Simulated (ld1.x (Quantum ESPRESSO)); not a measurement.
plutonium: variants of one TM potential

Base potential:

Pu (Z = 94), norm-conserving Troullier–Martins (Kleinman–Bylander form), made with ld1.x (Quantum ESPRESSO) 7.5 (PBE, scalar-relativistic). Core [Xe] 4f14 5d10, reference 5f5 6s2 6p6 6d1 7s2 7p0. Waves: 6s (bound): rc 1.95 bohr; 6p (bound): rc 1.70 bohr; 6d (bound): rc 3.00 bohr; 5f (bound): rc 1.70 bohr. Local part: all-electron potential smoothed inside 1.60 bohr (lloc = -2). Core correction: none.

Occupied shells without a wave of their own: 7s. They enter only through the test configuration that unscreens the potential.

All-electron outer shells of the reference configuration (PBE, scalar-relativistic, ld1.x):

```csv
shell,level (eV),outermost node (bohr),outermost maximum (bohr)
5p,-227.43,0.39,0.67
5d,-110.20,0.41,0.76
6s,-52.01,0.75,1.29
6p,-24.68,0.85,1.54
5f,-5.15,0.42,0.98
7s,-4.38,1.67,3.34
6d,-2.19,1.02,2.33
7p,-1.13,2.13,4.86
```

Cutoffs, loose and tight: the cutoffs (Ry, on a coarse ladder) from which the occupation-weighted sum of valence levels, in a spherical-Bessel basis at the reference potential, stays within 10 and 1 mRy of its value at 400 Ry. They do not see the model core or the augmentation charge, which bear on the density cutoff. Test errors are all-electron minus pseudo excitation energies from the reference, over the configurations 5f6 6s2 6p6 6d0 7s2 7p0; 5f6 6s2 6p6 6d0 7s1 7p0; 5f6 6s2 6p6 6d0 7s0 7p0; 5f7 6s2 6p6 6d0 7s0 7p0; 5f6 6s1 6p6 6d0 7s2 7p0; 5f6 6s2 6p6 6d0 7s1 7p1; 5f6 6s2 6p5 6d0 7s2 7p0. A dash means not determined; rows that change the core or the reference have their own tests. The largest error is taken over the tests solved by every variant that gives reliable tests at all: 5f6 6s1 6p6 6d0 7s2 7p0; 5f6 6s2 6p5 6d0 7s2 7p0; 5f6 6s2 6p6 6d0 7s0 7p0; 5f6 6s2 6p6 6d0 7s1 7p0; 5f6 6s2 6p6 6d0 7s2 7p0; 5f7 6s2 6p6 6d0 7s0 7p0.

On the changes marked as counting shells twice: ld1.x takes every shell without a wave as core, so the model core holds the marked electrons as well and exchange and correlation see them twice. This cancels in the reference configuration, but the file is broken for other ones, and its errors say nothing about a proper core correction.

```tsv
change	outcome	cutoff, loose	cutoff, tight	bound ghosts	largest test error (meV)
base	generated, misses its reference levels by 0.42 eV	100 Ry	110 Ry	none	-1119
local potential all-electron potential smoothed inside 1.40 bohr (lloc = -2)	failed: run_pseudo: Errors in PS-KS equation	–	–	–	–
core correction a·sin(br)/r model core inside 1.40 bohr (7s counted twice)	generated, misses its reference levels by 0.42 eV	100 Ry	110 Ry	none	-1707
wave 5f (bound): rc 1.70 bohr becomes 5f (bound): rc 1.24 bohr	generated, misses its reference levels by 0.42 eV	140 Ry	160 Ry	none	-1147
wave 6p (bound): rc 1.70 bohr becomes 6p (bound): rc 2.38 bohr	generated, misses its reference levels by 0.42 eV	100 Ry	110 Ry	none	-1099
type PAW; waves now 6s (bound): rcut 1.80, rcutus 1.95 bohr; 7s (bound): rcut 1.80, rcutus 1.95 bohr; 6p (bound): rc 1.70 bohr; 7p (bound): rc 1.70 bohr; 6d (bound): rcut 2.60, rcutus 3.00 bohr; 6d channel at 1.05 Ry: rcut 2.60, rcutus 3.00 bohr; 5f (bound): rcut 1.50, rcutus 1.70 bohr; 5f channel at 2.25 Ry: rcut 1.50, rcutus 1.70 bohr; local potential all-electron potential smoothed inside 1.95 bohr (lloc = -1); core correction a·sin(br)/r model core, default radius (ld1.x builds one for every PAW set, though the input has nlcc=.false.); augmentation PSQ, inside the norm-conserving radii	failed: invmat: error in DGETRF	–	–	–	–
core [Xe] 4f14 5d10 6s2, valence charge 14; reference 5f6 6p6 6d0 7s2 7p0; waves now 7s (bound): rc 2.70 bohr; 6p (bound): rc 2.20 bohr; 5f (bound): rc 1.05 bohr; 6d (bound): rc 4.20 bohr; local potential the d channel; core correction a·sin(br)/r model core inside 0.45 bohr	failed: run_pseudo: Errors in PS-KS equation	–	–	–	–
wave 6s (bound): rc 1.95 bohr becomes 6s (bound): rc 2.78 bohr	failed: run_pseudo: Errors in PS-KS equation	–	–	–	–
local potential the p channel	generated, misses its reference levels by 0.18 eV	100 Ry	110 Ry	none	-546
reference 5f6 6s2 6p6 6d0.5 7s1.5 7p0	generated, misses its reference levels by 0.30 eV	100 Ry	110 Ry	none	-861 over the solved tests; 1 of 7 tests not solved or not reliable
wave 6d (bound): rc 3.00 bohr becomes 6d (bound): rc 2.12 bohr	generated, misses its reference levels by 0.42 eV	100 Ry	110 Ry	none	-1126
```

Run times: 11 timed runs behind this (4 unconverged or failed) lasted 0.17 to 5.3 s of wall time each (median 2.4 s), on one thread (processor not recorded).
